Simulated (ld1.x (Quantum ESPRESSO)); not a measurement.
Pseudopotential generation for hydrogen: ultrasoft, PBE, scalar-relativistic.

Input for ld1.x (Quantum ESPRESSO) 7.5:

```
&input
   title='H', zed=1., rel=1, dft='PBE', iswitch=3,
   config='1s1 2p-2',
   nld=2, rlderiv=1.55, eminld=-2.0, emaxld=5.0, deld=0.02
 /
 &inputp
   pseudotype=3, tm=.true., lloc=-2, rcloc=1.15,
   nlcc=.false.,
   which_augfun='PSQ', rmatch_augfun_nc=.true.,
   file_pseudopw='H.UPF', file_wfcaegen='ae.wfc', file_wfcncgen='nc.wfc', file_beta='beta', file_chi='chi', file_wfcusgen='us.wfc'
 /
4
1S  1  0   1.00   0.00  1.25  1.40  0.0
1S  1  0   0.00   1.10  1.25  1.40  0.0
2P  2  1  -2.00  -0.05  0.85  1.15  0.0
2P  2  1  -2.00   2.45  0.85  1.15  0.0
 &test
   configts(1)='1s1'
 /
```

Command:

```bash
ld1.x < H.in > H.out
```

Output (shortened: banner, matrices, multipoles, cross overlaps and the repeated all-electron block are left out):

```
Program LD1 v.7.5
     --------------------------- All-electron run ----------------------------

     H
     scalar relativistic calculation

     atomic number is  1.00
     dft =PBE   lsd =0 sic =0 latt =0  beta=0.20 tr2=1.0E-14
     Exchange-correlation= PBE
                           (   1   4   3   4   0   0   0)
     mesh = 929 r(mesh) =  99.48432 a.u. xmin = -7.00 dx = 0.01250
     1 Ry =  13.60569312 eV, c = 137.03599908

     n l     nl                  e(Ry)          e(Ha)          e(eV)
     1 0     1S 1( 1.00)        -0.4772        -0.2386        -6.4927

     final scf error:  1.6E-15 reached in  21 iterations

     Etot =      -0.917879 Ry,      -0.458940 Ha,     -12.488386 eV

     Ekin =       0.894520 Ry,       0.447260 Ha,      12.170568 eV
     Encl =      -1.889285 Ry,      -0.944642 Ha,     -25.705025 eV
     Eh   =       0.579625 Ry,       0.289813 Ha,       7.886206 eV
     Exc  =      -0.502741 Ry,      -0.251370 Ha,      -6.840135 eV

     normalization and overlap integrals

     s(1S/1S) =  1.000000  <r> =   1.6358  <r2> =    3.6635  r(max) =   1.0253

     ------------------------ End of All-electron run ------------------------

     --------------------- Generating US pseudopotential ---------------------

      Generating local potential from pseudized AE potential:
      Matching radius rcloc =   1.1500
      Enforcing V''(0)=0 (lloc=-2)

      Local pseudo, rcloc= 1.162 Estimated cut-off energy=    21.38 Ry
      Wfc-us  1S rcutus= 1.384  Estimated cut-off energy=    23.84 Ry
      Wfc-us  1S rcutus= 1.384  Estimated cut-off energy=    32.20 Ry
      Wfc-us  2P rcutus= 1.162  Estimated cut-off energy=    50.59 Ry
      Wfc-us  2P rcutus= 1.162  Estimated cut-off energy=    53.47 Ry

     Q pseudized with Bessel functions
     Expected ecutrho=     340.2104 due to l1=  1   l2=  1

     ------------------- End of pseudopotential generation -------------------

     Computing logarithmic derivative in   1.55857
     Computing logarithmic derivative in   1.55857
     Computing the partial wave expansion
     R is outside the sphere for l=    0 j= 0.00
     R is outside the sphere for l=    0 j= 0.00
     R is outside the sphere for l=    1 j= 0.00
     R is outside the sphere for l=    1 j= 0.00

     ---------------------- Testing the pseudopotential ----------------------

     H
     scalar relativistic calculation

     atomic number is  1.00   valence charge is  1.00
     dft =PBE   lsd =0 sic =0 latt =0  beta=0.20 tr2=1.0E-14
     mesh = 929 r(mesh) =  99.48432 xmin = -7.00 dx = 0.01250

     n l     nl             e AE (Ry)        e PS (Ry)    De AE-PS (Ry)
     1 0     1S   1( 1.00)       -0.47721       -0.47721        0.00000

     eps = 1.8E-16  iter =  3

     Etot =      -0.917879 Ry,      -0.458940 Ha,     -12.488386 eV
     Etotps =    -0.917273 Ry,      -0.458637 Ha,     -12.480140 eV

     Ekin =       0.757853 Ry,       0.378926 Ha,      10.311114 eV
     Encl =      -1.505809 Ry,      -0.752904 Ha,     -20.487568 eV
     Ehrt =       0.578890 Ry,       0.289445 Ha,       7.876194 eV
     Ecxc =      -0.501563 Ry,      -0.250781 Ha,      -6.824112 eV
     Epseu=      -0.246644 Ry,      -0.123322 Ha,      -3.355767 eV

     ---------------------- End of pseudopotential test ----------------------
```

Generation and configuration tests took about 0.31 s on one core of a shared server CPU.

Transferability test of the new file with ld1.x, input:

```
&input
   title='H', zed=1., rel=1, dft='PBE', iswitch=2,
   config='1s1 2p-2'
 /
 &test
   file_pseudo='H.UPF', nconf=2,
   configts(1)='1s1',
   configts(2)='1s0.5'
 /
```

```bash
ld1.x < H.test.in > H.test.out
```

Pseudopotential blocks of its output, shortened (energy terms left out):

```
     ---------------------- Testing the pseudopotential ----------------------

     n l     nl             e AE (Ry)        e PS (Ry)    De AE-PS (Ry)
     1 0     1S   1( 1.00)       -0.47721       -0.47721        0.00000

     eps = 1.8E-16  iter =  3

     Etot =      -0.917879 Ry,      -0.458940 Ha,     -12.488386 eV
     Etotps =    -0.917273 Ry,      -0.458637 Ha,     -12.480140 eV

     ---------------------- End of pseudopotential test ----------------------

          ---------------------- Testing the pseudopotential ----------------------

     n l     nl             e AE (Ry)        e PS (Ry)    De AE-PS (Ry)
     1 0     1S   1( 0.50)       -0.93203       -0.93166       -0.00037

     eps = 7.6E-17  iter =  6

     Etot =      -0.567897 Ry,      -0.283948 Ha,      -7.726632 eV
     Etotps =    -0.567353 Ry,      -0.283677 Ha,      -7.719232 eV
     dEtot_ae =       0.349982 Ry
     dEtot_ps =       0.349920 Ry,   Delta E=       0.000062 Ry

     ---------------------- End of pseudopotential test ----------------------
```
